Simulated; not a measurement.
Species: Ta39+. Configuration: [Ar] 3d10 4s1.75 4p4 4d0.25 (fractional occupations, a model configuration). Method: Dirac Kohn-Sham, HCTH/407, spin-unpolarised, spherical densities, point nucleus; open shells are shared between the two j in proportion to 2j + 1; computed with a radial shooting solver on a logarithmic mesh with Libxc functionals.

Normalised radial functions P(r) = r R(r) (large component), r in bohr:

```
   r/bohr * 4s1/2, o 4p1/2, + 4d3/2 (the largest magnitude, 1.9, reaches the edge; | marks zero, & curves that meet)
 0.001257                             &  *
 0.001598                             &  *
 0.002031                             +o  *
 0.002582                             +o   *
 0.003283                             +o   *
 0.004173                             +o    *
 0.005305                             + o    *
 0.006744                             + o    *
 0.008573                             +  o   *
   0.0109                             +    o *
  0.01385                             +     &
  0.01761                             |+ *    o
  0.02239                             *+       o
  0.02846                         *   | +        o
  0.03648                     *       |   +      o
  0.04637                  *          |     +   o
  0.05895                  *          |      o +
  0.07494                       *     o           +
  0.09526                     o       |  *           +
   0.1211              o              |           *   +
    0.154             o               |           +    *
   0.1957                     o       |   +      *
   0.2488                    +    *   |      o
   0.3163        +*                   |                    o
   0.4021  * +                        |                          o
   0.5111        &                    |                    o
   0.6498                 + *         |         o
    0.826                         +*  |  o
     1.05                            +*o
    1.335                             &
```

4s1/2: eigenvalue -2021.6 eV, 3 radial nodes at r = 0.0223, 0.0892, 0.235 bohr, <r> = 0.407 bohr, 90 % of the charge inside 0.576 bohr. 4p1/2: eigenvalue -1927.4 eV, 2 radial nodes at r = 0.0752, 0.225 bohr, <r> = 0.404 bohr, 90 % of the charge inside 0.577 bohr. 4d3/2: eigenvalue -1686.0 eV, 1 radial node at r = 0.211 bohr, <r> = 0.412 bohr, 90 % of the charge inside 0.599 bohr.

The calculation behind this needed 0.12 s of wall time on one thread (processor not recorded).
